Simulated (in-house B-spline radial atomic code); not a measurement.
Ionising the protactinium ion Pa⁴⁺ with different functionals

Computed with a radial B-spline atomic code at the basis-set limit: four-component Dirac-Coulomb Hamiltonian, Fermi nucleus of rms radius 5.69952 fm, spin-restricted, spherical fractional occupations for the functionals. The ionisation energy is the difference of two self-consistent energies, [Rn] 5f1 → [Xe] 4f14 5d10 6s2 6p6, without Breit or QED terms; ε is the level of the shell that loses the electron (mean over j). The electron is taken from both j subshells in proportion to 2j + 1, so the result is a j average, not the step between ground levels.

Hybrids are left out here: with spherical fractional occupations of an open shell their exact exchange keeps a self-interaction that integer-occupation calculations don't have.

```json
{"method": "LDA VWN5", "rung": "LDA", "ΔSCF (eV)": "45.43", "-ε(5f) (eV)": "38.01"}
{"method": "relativistic LDA", "rung": "LDA", "ΔSCF (eV)": "45.61", "-ε(5f) (eV)": "38.18"}
{"method": "LDA PW92", "rung": "LDA", "ΔSCF (eV)": "45.42", "-ε(5f) (eV)": "38.00"}
{"method": "LDA exchange-only", "rung": "LDA", "ΔSCF (eV)": "43.67", "-ε(5f) (eV)": "36.30"}
{"method": "PBE", "rung": "GGA", "ΔSCF (eV)": "?", "-ε(5f) (eV)": "?"}
{"method": "PBEsol", "rung": "GGA", "ΔSCF (eV)": "45.20", "-ε(5f) (eV)": "37.79"}
{"method": "BLYP", "rung": "GGA", "ΔSCF (eV)": "?", "-ε(5f) (eV)": "?"}
{"method": "RPBE", "rung": "GGA", "ΔSCF (eV)": "45.10", "-ε(5f) (eV)": "37.69"}
{"method": "PW91", "rung": "GGA", "ΔSCF (eV)": "45.22", "-ε(5f) (eV)": "37.81"}
{"method": "BP86", "rung": "GGA", "ΔSCF (eV)": "45.24", "-ε(5f) (eV)": "37.83"}
{"method": "AM05", "rung": "GGA", "ΔSCF (eV)": "45.23", "-ε(5f) (eV)": "37.81"}
{"method": "OLYP", "rung": "GGA", "ΔSCF (eV)": "45.48", "-ε(5f) (eV)": "38.03"}
```

(1) What does PBE give?

(2) What does BLYP give?

(3) How do they compare with the NIST value?

## Answers

(1) ΔSCF 45.14 eV, and -ε(5f) = 37.74 eV.

(2) ΔSCF 44.90 eV, and -ε(5f) = 37.51 eV.

(3) NIST lists 44.3 eV ± 0.4 (tabulated theory, ground level to ground level). Errors run from -0.63 to +1.31 eV; BLYP is closest (+0.60 eV), though others lie within the uncertainty of it, and part of that can be cancellation, since the calculations leave out Breit-QED terms, spin polarisation, the choice among j levels, multiplet and fine-structure energies.

Time and hardware: 12 timed runs behind this took 2.1 to 2.4 s of wall time each (median 2.1 s), on one thread (processor not recorded).
